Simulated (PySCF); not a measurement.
# State search for KAt⁺

Unrestricted PBE0; PySCF, scalar-relativistic core potentials, basis sets K def2-SVP, At def2-SVP with ECP60. Outer shells of the fragments: K+ closed shells only; At 5d10 6s2 6p5.

Followed along the bond (rough minima from three points):

| 2Ms+1 | unpaired | ⟨S²⟩ at the start | R at minimum (Å) | Te (eV) |
| --- | --- | --- | --- | --- |
| 2 | π ↑ | 0.75 | 3.73 | 0.00 |
| 2 | σ ↑ | 0.75 | none in the scan | ≤ 0.34 |
| 4 | σ ↑, π ↑↑ | 3.75 | none in the scan | ≤ 5.59 |

Solutions found at the starting distance of 3.470 Å, counted from the lowest of them; the search is not exhaustive and high or unbound solutions are not listed, so other states can lie among these:

```json
{"2Ms+1": "2", "unpaired": "π ↑", "term": "²Π", "E (eV)": "0.00", "⟨S²⟩": "0.75", "⟨Lz²⟩": "1.00", "μ (D)": "-12.06"}
{"2Ms+1": "2", "unpaired": "σ ↑", "term": "²Σ⁺", "E (eV)": "0.41", "⟨S²⟩": "0.75", "⟨Lz²⟩": "0.00", "μ (D)": "-12.42"}
{"2Ms+1": "4", "unpaired": "σ ↑, π ↑↑", "term": "⁴Σ⁻", "E (eV)": "6.09", "⟨S²⟩": "3.75", "⟨Lz²⟩": "0.00", "μ (D)": "-2.22"}
{"2Ms+1": "2", "unpaired": "σ ↓, π ↑↑", "term": "mixed", "E (eV)": "6.18", "⟨S²⟩": "1.75", "⟨Lz²⟩": "0.00", "μ (D)": "-1.75"}
{"2Ms+1": "4", "unpaired": "σ ↑↑, π ↑", "term": "⁴Π", "E (eV)": "6.26", "⟨S²⟩": "3.75", "⟨Lz²⟩": "1.00", "μ (D)": "-2.45"}
{"2Ms+1": "2", "unpaired": "σ ↑, π ↑↓", "term": "mixed", "E (eV)": "6.55", "⟨S²⟩": "1.75", "⟨Lz²⟩": "2.01", "μ (D)": "-2.01"}
{"2Ms+1": "4", "unpaired": "π ↑↑↑", "term": "⁴Π", "E (eV)": "7.65", "⟨S²⟩": "3.75", "⟨Lz²⟩": "1.00", "μ (D)": "-0.29"}
{"2Ms+1": "4", "unpaired": "σ ↑, π ↑↑", "term": "mixed", "E (eV)": "7.79", "⟨S²⟩": "3.75", "⟨Lz²⟩": "2.00", "μ (D)": "-0.93"}
{"2Ms+1": "4", "unpaired": "σ ↑, π ↑↑", "term": "mixed", "E (eV)": "7.93", "⟨S²⟩": "3.75", "⟨Lz²⟩": "2.00", "μ (D)": "-0.48"}
```

A term symbol is given only where ⟨S²⟩ and ⟨Lz²⟩ are close to those of a pure state; real π, δ and φ orbitals otherwise mix terms. A positive dipole points towards At; it is taken about the centre of mass and depends on that origin.

Spin–orbit coupling is left out, which matters for elements this heavy, above all for dissociation energies. Counting both spins, an empty level lies below a filled one in some of these solutions, because spin and occupation are held.

Run time: the PySCF run behind this (2 atoms in its input) took 13 s on one thread (processor not recorded).
